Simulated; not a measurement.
Input and output for GaMe2Cl (C2H6ClGa).

```yaml
crystal:
  periodic: [false, false, false]
  atoms:
    - {symbol: Ga, position_ang: [-0.271694, -0.462835, -0.001611]}
    - {symbol: C, position_ang: [1.687931, -0.664752, 0.007132]}
    - {symbol: H, position_ang: [2.093137, -0.313442, 0.978775]}
    - {symbol: H, position_ang: [2.146300, -0.045744, -0.790679]}
    - {symbol: H, position_ang: [1.974096, -1.723157, -0.138039]}
    - {symbol: C, position_ang: [-1.401247, 1.151163, 0.001640]}
    - {symbol: H, position_ang: [-1.339949, 1.644543, -0.990987]}
    - {symbol: H, position_ang: [-1.047184, 1.877793, 0.760608]}
    - {symbol: H, position_ang: [-2.457062, 0.889934, 0.202912]}
    - {symbol: Cl, position_ang: [-1.384338, -2.353522, -0.029752]}
basis:
  gaussian: {orbitals: def2-SVP, point_charges: [{charge: 2.00, position_ang: [5.388, 0.409, -0.928]}]}
hamiltonian: {xc: {name: PBE-QIDH}}
scf: {omitted_lower_state_checks: [starts]}
output: {forces: true}
```

```sh
$ dft run in.yaml --threads 4 --pin off --events-out ev --progress --plain --max-ram 3916MiB
```

Shortened log:

```
Functional definition: PBE-QIDH
1085 factors; integrals over basis functions are off by at most 1.1e-3 eV
mean field evaluation 1: about -67025.9355 eV, gradient 3.8e1 eV
mean field evaluation 2: about -67025.9370 eV, gradient 3.8e1 eV
mean field evaluation 4: about -67029.3647 eV, gradient 3.1e0 eV
mean field evaluation 8: about -67029.3782 eV, gradient 5.4e-2 eV
mean field evaluation 16: about -67029.3782 eV, gradient 1.2e-5 eV
mean field -67029.37823680 eV, -2463.2842160580 hartree, gradient 2.0e-6 eV, S^2 0.000000; 0 other end points of the search recorded, 0 dependent functions left out
16 core orbitals not correlated: weight in the atoms' cores, before any rotation towards them, 1.000 or more for the frozen orbitals, at most 0.000 for the correlated occupied ones
reference -67029.37824855 eV, -2463.2842164897 hartree; 17, 17 occupied and 75, 75 virtual orbitals, 1085 factors
second order -19.64060420 eV of doubles, -0.00000000 eV of singles
Total energy: -67035.92511661 eV, -2463.5248094535 hartree
Atom 0 at    -0.271694    -0.462835    -0.001611 Å, force    -1.595320    -0.450756     0.020817 eV/Å
Atom 1 at     1.687931    -0.664752     0.007132 Å, force     1.160573    -0.059983     0.134352 eV/Å
Atom 2 at     2.093137    -0.313442     0.978775 Å, force    -0.251430    -0.141097    -0.198349 eV/Å
Atom 3 at     2.146300    -0.045744    -0.790679 Å, force    -0.100940     0.012402    -0.051661 eV/Å
Atom 4 at     1.974096    -1.723157    -0.138039 Å, force    -0.180080     0.294492     0.041532 eV/Å
Atom 5 at    -1.401247     1.151163     0.001640 Å, force     0.412798     0.163774    -0.051567 eV/Å
Atom 6 at    -1.339949     1.644543    -0.990987 Å, force    -0.083987    -0.172109     0.390242 eV/Å
Atom 7 at    -1.047184     1.877793     0.760608 Å, force    -0.215885    -0.240948    -0.288534 eV/Å
Atom 8 at    -2.457062     0.889934     0.202912 Å, force     0.463311     0.005838    -0.067517 eV/Å
Atom 9 at    -1.384338    -2.353522    -0.029752 Å, force     0.729372     0.722584    -0.000027 eV/Å
Dipole moment:    -0.319613     0.394561     0.112362 e Å
Checks for a lower state left out: starts
```

It took 3.9 s on 4 threads of Arm Neoverse V2 on a shared host.

Correlated methods freeze 16 core orbitals; core or outer-core shells of Ga are correlated, in sets that lack core-valence functions.
